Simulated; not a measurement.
Results of a calculation; reference values are marked as such.
Tb III, 63 electrons, occupied as [Xe] 4f8 6s1 (not the ground configuration).

Level of theory: non-relativistic Kohn-Sham, PBE, spin-polarised, spherical densities, point nucleus; open shells are filled with parallel spins first (spin-orbit coupling, left out, can overturn this in heavy ions); relativity is left out, which matters for an element this heavy (a radial shooting solver on a logarithmic mesh with Libxc functionals).

Energy parts (hartree):
| part | energy |
|---|---|
| total | -11228.8899 |
| kinetic | 11225.6300 |
| electron-nucleus | -26616.2841 |
| Hartree | 4406.9445 |
| exchange-correlation | -245.1803 |

Orbitals (lengths in bohr, moments of r in powers of bohr):
\begin{tabular}{lrrrr}
orbital & occ. & eigenvalue (hartree) & <r^4> & <r> \\ \hline
1s up & 1 & -1787.726 & 1.337e-06 & 0.02333 \\
1s down & 1 & -1787.725 & 1.337e-06 & 0.02333 \\
2s up & 1 & -286.1989 & 0.0002248 & 0.09926 \\
2s down & 1 & -286.1954 & 0.0002248 & 0.09926 \\
2p up & 3 & -272.5497 & 0.0001432 & 0.08416 \\
2p down & 3 & -272.5477 & 0.0001431 & 0.08415 \\
3s up & 1 & -63.86524 & 0.008326 & 0.2559 \\
3s down & 1 & -63.75510 & 0.008295 & 0.2556 \\
3p up & 3 & -57.76088 & 0.007603 & 0.2456 \\
3p down & 3 & -57.66069 & 0.007570 & 0.2454 \\
3d up & 5 & -46.38373 & 0.005460 & 0.2177 \\
3d down & 5 & -46.31173 & 0.005427 & 0.2175 \\
4s up & 1 & -13.13849 & 0.2032 & 0.5761 \\
4s down & 1 & -12.93707 & 0.2038 & 0.5764 \\
4p up & 3 & -10.73582 & 0.2319 & 0.5891 \\
4p down & 3 & -10.53510 & 0.2330 & 0.5895 \\
4d up & 5 & -6.44357 & 0.3249 & 0.6217 \\
4d down & 5 & -6.24445 & 0.3295 & 0.6230 \\
4f up & 7 & -1.17575 & 1.569 & 0.7873 \\
4f down & 1 & -0.99411 & 1.967 & 0.8147 \\
5s up & 1 & -2.27988 & 6.769 & 1.382 \\
5s down & 1 & -2.19524 & 7.138 & 1.401 \\
5p up & 3 & -1.61657 & 11.02 & 1.541 \\
5p down & 3 & -1.54784 & 11.67 & 1.564 \\
6s up & 1 & -0.58818 & 244.9 & 3.429 \\
6s down & 0 & -0.53975 & 236.4 & 3.399 \\
\end{tabular}

The highest occupied level is 6s up at -16.005 eV. Virial ratio -V/T = 2.00029. Summed over all electrons, <r^2> = 49.01 bohr^2, which gives a Langevin (diamagnetic) susceptibility term of -38.8 x 10^-6 cm^3/mol. The electron density at the nucleus is 1.956e+05 e/bohr^3.

The calculation behind this took 0.27 s of wall time on one thread (processor not recorded).
